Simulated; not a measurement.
Reaction (formal exchange of groups at a C–Se bond): `C[Se]CC#N` + `ClC1[SiH2][SiH2]1` → `C[Si@H]1[SiH2][C@H]1Cl` + `N#CC[SeH]`

Isolated molecules relaxed with PBE0-D4/def2-TZVP; ΔE leaves out vibrations. CCSD(T)/CBS adds triple-zeta CCSD(T) − MP2 to the extrapolated MP2 energy (def2 sets, frozen cores). DFT in def2-TZVPP. For Se outer-core shells are correlated without core-valence functions, which leaves a few kJ/mol of doubt a bond. Scalar relativity is left out up to krypton. Each species was taken in one conformer, which may not be the lowest. Close contacts that the SMILES don't draw, and that count in the energies: H···Si 1.61 Å in `ClC1[SiH2][SiH2]1`; H···Si 1.62 Å in `C[Si@H]1[SiH2][C@H]1Cl`.

`C[Se]CC#N`:

```xyz
10

C     1.034    0.548    1.107
Se    0.589    1.218   -0.657
C    -0.969    0.069   -0.964
C    -0.635   -1.330   -0.834
N    -0.349   -2.435   -0.691
H     0.236    0.767    1.815
H     1.228   -0.523    1.059
H     1.941    1.069    1.409
H    -1.309    0.286   -1.978
H    -1.765    0.330   -0.266
```

`ClC1[SiH2][SiH2]1`:

```xyz
9

Cl   -1.912    0.810   -1.423
C    -0.752   -0.286   -0.637
Si   -1.013   -0.521    1.283
Si    0.827    0.508   -0.114
H    -0.670   -1.210   -1.201
H     0.079   -1.594    1.283
H     0.379    0.607    1.433
H     0.975    1.945   -0.426
H     2.087   -0.259   -0.198
```

`C[Si@H]1[SiH2][C@H]1Cl`:

Z-matrix (Å, degrees):
```
Si
Si 1 2.541
C 1 1.845 2 49.8
C 1 1.854 2 126.4 3 97.8
H 1 1.479 2 114.7 3 -105.2
H 1 1.618 2 44.3 3 165.1
H 2 1.529 1 78.4 3 101.0
Cl 3 1.783 1 114.9 2 115.0
H 3 1.085 1 116.9 2 -114.4
H 4 1.093 1 109.8 2 -134.9
H 4 1.091 1 110.1 2 -16.0
H 4 1.092 1 111.1 2 105.0
```

`N#CC[SeH]`:

```xyz
7

N    -0.157   -0.177    2.516
C    -0.163   -0.232    1.368
C    -0.165   -0.291   -0.075
Se    0.760    1.299   -0.783
H    -1.191   -0.303   -0.440
H     0.357   -1.188   -0.406
H     0.558    0.891   -2.180
```

```csv
level,ΔE (eV)
PBE0,-0.43
SCS-MP2/def2-TZVPP,-0.39
CCSD(T)/def2-TZVPP,-0.41
SCS-MP2/def2-QZVPP,-0.39
```

Task: What does CCSD(T)/CBS give? (Best estimate.)

Result: the program gave: -0.42 eV. The listed levels differ from it by -0.01, 0.03, 0.01, 0.03 eV.

Largest T1 diagnostic among the species: 0.015.

CCSD(T)/CBS has its own doubt, a few kJ/mol and more with outer-core shells, so smaller differences from it don't rank the levels.

Wall times of runs on species here (7 to 12 atoms): PBE0-D4/def2-TZVPP single point (4 runs), 2.9 to 5 s each on 2 to 4 threads; MP2/def2-QZVPP single point (4 runs), 19 to 52 s each on 2 to 4 threads; PBE0-D4/def2-TZVP relaxation (4 runs), 20 to 56 s each on 2 to 4 threads; PBE0-D4/def2-TZVP vibrational analysis (2 runs), 93 s to 2.9 min each on 2 threads; CCSD(T)/def2-TZVPP single point (4 runs), 77 s to 4.4 min each on 2 to 4 threads. They ran on Arm Neoverse V1 or Arm Neoverse V2. The hosts were shared with other jobs. The program was a development build.
